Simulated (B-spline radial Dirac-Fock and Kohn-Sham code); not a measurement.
## The Ce-like isoelectronic sequence (58 electrons), Z = 74 to 87

These are calculated numbers from a radial B-spline solver; the model is Dirac-Fock energy differences between relaxed states, corrected for Breit and QED terms. Binding energies in eV, tabulated ground configurations. No correlation.

```tsv
ion	configuration	1s	2p3/2	4p3/2	4f	outermost level	NIST ionisation energy
W¹⁶⁺	[Kr] 4d10 4f11 5s1	69909.7	10591.7	795.1	392.7	385.0 (5s)	387.9 ± 1.2
Re¹⁷⁺	[Kr] 4d10 4f12	72089.7	10947.2	840.6	425.3	425.3 (4f)	429 ± 21
Os¹⁸⁺	[Kr] 4d10 4f12	74323.0	11321.7	898.4	469.6	469.6 (4f)	470 ± 24
Ir¹⁹⁺	[Kr] 4d10 4f12	76601.8	11703.5	958.1	515.9	515.9 (4f)	510 ± 30
Pt²⁰⁺	[Kr] 4d10 4f12	78926.0	12092.5	1019.8	564.0	564.0 (4f)	550 ± 30
Au²¹⁺	[Kr] 4d10 4f12	81296.8	12488.8	1083.4	613.8	613.8 (4f)	600 ± 30
Hg²²⁺	[Kr] 4d10 4f12	83714.6	12892.2	1148.8	665.5	665.5 (4f)	650 ± 30
Tl²³⁺	[Kr] 4d10 4f12	86180.7	13302.9	1216.2	719.0	719.0 (4f)	700 ± 30
Pb²⁴⁺	[Kr] 4d10 4f12	?	?	?	?	?	?
Bi²⁵⁺	[Kr] 4d10 4f12	91260.1	14146.0	1356.7	831.3	831.3 (4f)	810 ± 40
Po²⁶⁺	[Kr] 4d10 4f12	93875.1	14578.5	1429.7	890.2	890.2 (4f)	870 ± 40
At²⁷⁺	[Kr] 4d10 4f12	96543.3	15018.1	1504.7	950.7	950.7 (4f)	920 ± 50
Rn²⁸⁺	[Kr] 4d10 4f12	99259.6	15465.1	1581.5	1013.1	1013.1 (4f)	980 ± 50
Fr²⁹⁺	[Kr] 4d10 4f12	102033.6	15919.3	1660.3	1077.2	1077.2 (4f)	1040 ± 50
```

Q: Fill in the row of Pb²⁴⁺.

A: 1s 88695.4, 2p3/2 13720.9, 4p3/2 1285.5, 4f 774.3, outermost 774.3 (4f), NIST 750 ± 40 eV.

NIST's values are for the lowest levels; a dash marks a value that is missing or belongs to another shell. Their kind here: semi-empirical, theoretical. Where a p, d or f shell is open in either ion the computed value averages over both j values and all terms, while the table refers to the lowest levels; that difference holds spin-orbit splitting (largest in heavy or highly charged ions), term energies where several electrons share open shells, and correlation, and it can reach 10 % or more.
